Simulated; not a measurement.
All-electron atom: Bi IV in [Hg] (the NIST ground configuration). Calculated with a radial shooting solver on a logarithmic mesh with Libxc functionals: scalar-relativistic Kohn-Sham, PBEsol, spin-polarised, spherical densities, point nucleus.

Normalised radial functions P(r) = r R(r), r in bohr:

r,4f,5d,6s
0.000942,0.0000,0.0000,0.0379
0.001266,0.0000,0.0000,0.0464
0.001703,0.0000,0.0001,0.0561
0.002271,0.0000,0.0001,0.0665
0.003053,0.0000,0.0002,0.0774
0.004105,0.0000,0.0005,0.0871
0.005475,0.0000,0.0011,0.0933
0.007361,0.0001,0.0025,0.0928
0.009897,0.0002,0.0054,0.0807
0.01331,0.0005,0.0114,0.0522
0.01775,0.0015,0.0231,0.0061
0.02386,0.0043,0.0460,-0.0563
0.03208,0.0116,0.0868,-0.1172
0.04313,0.0304,0.1523,-0.1442
0.05753,0.0730,0.2385,-0.1018
0.07734,0.1668,0.3270,0.0225
0.104,0.3468,0.3556,0.1657
0.1398,0.6414,0.2406,0.1917
0.1865,1.0183,-0.0421,0.0185
0.2507,1.3873,-0.3893,-0.2342
0.3371,1.5569,-0.5198,-0.2504
0.4496,1.4156,-0.2396,0.0710
0.6044,1.0167,0.3559,0.4115
0.8126,0.5593,0.8807,0.3133
1.093,0.2245,1.0179,-0.2194
1.457,0.0643,0.7956,-0.7151
1.959,0.0112,0.4410,-0.8256
2.634,0.0011,0.1679,-0.5595
3.541,0.0000,0.0399,-0.2292
4.723,0.0000,0.0054,-0.0544
6.35,0.0000,0.0003,-0.0058

4f: eigenvalue -180.78 eV, 0 radial nodes, <r> = 0.441 bohr, 90 % of the charge inside 0.698 bohr. 5d: eigenvalue -54.843 eV, 2 radial nodes at r = 0.180, 0.511 bohr, <r> = 1.22 bohr, 90 % of the charge inside 1.82 bohr. 6s: eigenvalue -40.087 eV, 5 radial nodes at r = 0.0183, 0.0740, 0.190, 0.427, 0.981 bohr, <r> = 2.01 bohr, 90 % of the charge inside 2.87 bohr.

Cost: the calculation behind this took 0.37 s of wall time on one thread (processor not recorded).
